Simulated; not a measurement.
The numbers below are computed, except where a source is named.
All-electron atom: Lr8+ in [Rn] 5f8.5 6f0.5 (fractional occupations, a model configuration). Code: a radial shooting solver on a logarithmic mesh with Libxc functionals. Model: scalar-relativistic Kohn-Sham, LDA (Slater exchange, VWN5 correlation), spin-unpolarised, spherical densities, point nucleus. Some entries of the table are withheld. Estimate them.

orbital,occ.,eigenvalue (hartree),r(max) (bohr)
1s,2,-5673.331,0.006458
2s,2,(1),0.04004
2p,6,-880.6846,0.03567
3s,2,-294.9610,0.1145
3p,6,(2),0.1206
3d,10,-187.1142,(3)
4s,2,-83.68519,0.2539
4p,6,-63.19874,0.2778
4d,10,-46.16645,0.2802
4f,14,-29.27934,0.2381
5s,2,(4),0.5124
5p,6,-16.86283,0.5771
5d,10,-10.85188,0.6385
6s,2,-7.11862,1.030
6p,6,-5.24981,1.215
5f,8.5,-5.22389,0.7337
6f,0.5,(5),2.098

Answer. 
(1) 2s eigenvalue (hartree): -1114.300
(2) 3p eigenvalue (hartree): -231.8296
(3) 3d r(max) (bohr): 0.09921
(4) 5s eigenvalue (hartree): -23.55941
(5) 6f eigenvalue (hartree): -2.15737

Timing: the run behind this needed 0.22 s of wall time on one thread (processor not recorded).
